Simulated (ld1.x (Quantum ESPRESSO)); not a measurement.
**Pseudopotential generation for Sb (Z = 51): PAW, LDA (PZ), scalar-relativistic.**

Input for ld1.x (Quantum ESPRESSO) 7.5:

```
&input
   title='Sb', zed=51., rel=1, dft='PZ', iswitch=3,
   config='[Kr] 4d10 5s2 5p3',
   nld=3, rlderiv=2.15, eminld=-4.0, emaxld=5.0, deld=0.02
 /
 &inputp
   pseudotype=3, lpaw=.true., tm=.true., lloc=-1, rcloc=1.30,
   nlcc=.false.,
   which_augfun='PSQ', rmatch_augfun_nc=.true.,
   file_pseudopw='Sb.UPF', file_wfcaegen='ae.wfc', file_wfcncgen='nc.wfc', file_beta='beta', file_chi='chi', file_wfcusgen='us.wfc'
 /
6
5S  1  0   2.00   0.00  1.15  1.55  0.0
5S  1  0   0.00   1.10  1.15  1.55  0.0
5P  2  1   3.00   0.00  1.55  1.95  0.0
5P  2  1   0.00   1.85  1.55  1.95  0.0
4D  3  2  10.00   0.00  1.15  1.30  0.0
4D  3  2   0.00  -2.10  1.15  1.30  0.0
 &test
   configts(1)='4d10 5s2 5p3'
 /
```

Command:

```bash
ld1.x < Sb.in > Sb.out
```

Output (shortened: banner, matrices, multipoles, cross overlaps and the repeated all-electron block are left out):

```
[... start of the log left out ...]

       Zero norm: self consistency problem; state:  2 (l=  0, j=0.0)
       Zero norm: self consistency problem; state:  2 (l=  0, j=0.0)
       Zero norm: self consistency problem; state:  2 (l=  0, j=0.0)
       Zero norm: self consistency problem; state:  2 (l=  0, j=0.0)
       Zero norm: self consistency problem; state:  2 (l=  0, j=0.0)

       Warning: n=2, l=1 expected 0 nodes, found 1
       Setting wfc to zero for this iteration
       (This warning will only be printed once per wavefunction)

       Zero norm: self consistency problem; state:  2 (l=  0, j=0.0)
       Zero norm: self consistency problem; state:  2 (l=  0, j=0.0)
       Zero norm: self consistency problem; state:  2 (l=  0, j=0.0)
       Zero norm: self consistency problem; state:  2 (l=  0, j=0.0)
       Zero norm: self consistency problem; state:  2 (l=  0, j=0.0)
       Zero norm: self consistency problem; state:  2 (l=  0, j=0.0)
       Zero norm: self consistency problem; state:  2 (l=  0, j=0.0)
       Zero norm: self consistency problem; state:  2 (l=  0, j=0.0)
       Zero norm: self consistency problem; state:  2 (l=  0, j=0.0)
       Zero norm: self consistency problem; state:  2 (l=  0, j=0.0)
       Zero norm: self consistency problem; state:  2 (l=  0, j=0.0)
       Zero norm: self consistency problem; state:  2 (l=  0, j=0.0)
       Zero norm: self consistency problem; state:  2 (l=  0, j=0.0)
       Zero norm: self consistency problem; state:  2 (l=  0, j=0.0)
       Zero norm: self consistency problem; state:  2 (l=  0, j=0.0)
       Zero norm: self consistency problem; state:  2 (l=  0, j=0.0)
       Zero norm: self consistency problem; state:  2 (l=  0, j=0.0)
       Zero norm: self consistency problem; state:  2 (l=  0, j=0.0)

 %%%%%%%%%%%%%%%%%%%%%%%%%%%%%%%%%%%%%%%%%%%%%%%%%%%%%%%%%%%%%%%%%%%%%%%%%%%%%%
     Error in routine run_pseudo (1):
     Errors in PS-KS equation
 %%%%%%%%%%%%%%%%%%%%%%%%%%%%%%%%%%%%%%%%%%%%%%%%%%%%%%%%%%%%%%%%%%%%%%%%%%%%%%

     stopping ...
```

The run stopped because the pseudo-atom solver did not find the valence states with the expected number of nodes, which is the usual sign of a ghost state.

The run took about 1 s on one core of a shared server CPU.
